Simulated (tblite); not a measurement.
C5H8F3S (charge -1).
Numbering: `[CH3:1][C@H:2]([C@@H:3]([CH3:4])[S-:5])[C:6]([F:7])([F:8])[F:9]` (hydrogens: H10, H11, H12 on C1; H13 on C2; H14 on C3; H15, H16, H17 on C4)

Computed with GFN2-xTB (tblite), gas phase: nudged elastic band of 9 images (0 to 8), spring 0.2 eV/Å², climbing image at the end, force threshold 0.05 eV/Å. The top image wasn't refined or checked by frequencies; at this threshold it can lie a kcal/mol or more above the true saddle point of the method.

Path: rotation about C2–C6 (sp3 CH carbon, CF3 carbon), followed by the dihedral C1–C2–C6–F8. Start geometry (image 0):
```
atom  x, y, z in Å
C1     -1.064    1.243   -0.053
C2     -0.442    0.036    0.642
C3      1.098    0.007    0.507
C4      1.581   -0.071   -0.938
S5      1.757    1.476    1.335
C6     -1.123   -1.231    0.174
F7     -1.206   -1.382   -1.163
F8     -2.415   -1.304    0.602
F9     -0.554   -2.367    0.626
H10    -0.460    2.106    0.226
H11    -2.093    1.395    0.270
H12    -1.046    1.123   -1.135
H13    -0.650    0.105    1.717
H14     1.460   -0.881    1.048
H15     1.271    0.816   -1.486
H16     2.669   -0.097   -0.936
H17     1.210   -0.963   -1.449
```

The converged band, energies from image 0, some withheld:

```
image  dihedral (°)  C1–C2 (Å)  C2–C6 (Å)  C6–F8 (Å)  C1–C2–C6 (°)  C2–C6–F8 (°)  E (cm⁻¹)
    0           -68      1.525      1.513      1.363         109.8         112.0         0
    1           -54      1.525      1.513      1.362         110.2         112.3       143
    2           -39      1.525      1.516      1.361         110.9         112.7       521
    3           -24      1.526      1.522      1.359         111.3         113.3       894
    4           -10      1.526      1.525      1.357         111.4         113.9         ?
    5             5      1.526      1.525      1.354         111.3         114.5       923
    6            20      1.526      1.522      1.352         110.9         114.8       596
    7            35      1.526      1.517      1.350         110.3         115.1         ?
    8            51      1.526      1.513      1.348         110.0         115.4        -1
```

**Question.** Estimate the withheld energies, and name the highest image.

**Answer.** image 4: 1043 cm⁻¹; image 7: 205 cm⁻¹. The highest is image 4.

**Question.** Between which neighbours does the energy rise most, and fall most?

**Answer.** It rises most from image 1 to 2 (+378 cm⁻¹) and falls most from image 6 to 7 (-391 cm⁻¹).

**Question.** Give the height of the top above the start in other units, and in kT at 298.15 K.

**Answer.** 0.1293 eV = 2.98 kcal/mol = 12.5 kJ/mol = 1043 cm⁻¹, or 5.0 kT.

**Question.** What forces remain on the atoms at the highest image?

**Answer.** 
```
atom  x, y, z in Å  |  force x, y, z in eV/Å
C1     -1.066    1.230    0.085    0.004   0.009  -0.012
C2     -0.400   -0.018    0.659   -0.002  -0.003  -0.015
C3      1.128   -0.014    0.406    0.003  -0.005  -0.006
C4      1.518    0.043   -1.068   -0.003   0.005  -0.004
S5      1.822    1.404    1.297    0.009  -0.027   0.030
C6     -1.117   -1.288    0.212   -0.003  -0.009   0.002
F7     -0.445   -2.099   -0.627   -0.008  -0.012   0.029
F8     -2.297   -1.061   -0.418   -0.021  -0.013   0.003
F9     -1.446   -2.087    1.258    0.006  -0.003   0.020
H10    -0.440    2.071    0.384    0.009   0.000  -0.013
H11    -2.069    1.362    0.487   -0.001   0.002   0.001
H12    -1.126    1.189   -1.000    0.011  -0.021  -0.007
H13    -0.515    0.013    1.749    0.001   0.015   0.002
H14     1.543   -0.935    0.848   -0.022   0.002  -0.011
H15     1.162    0.969   -1.515    0.019   0.011   0.011
H16     2.605    0.038   -1.131   -0.006   0.026   0.001
H17     1.136   -0.805   -1.636    0.004   0.022  -0.031
```

The largest is 0.041 eV/Å, against the threshold of 0.05 eV/Å on the band's forces.

The cost below is that of the whole band run. Cost: about 10 s of CPU time on one thread; the machine was shared, so the figure is rough.
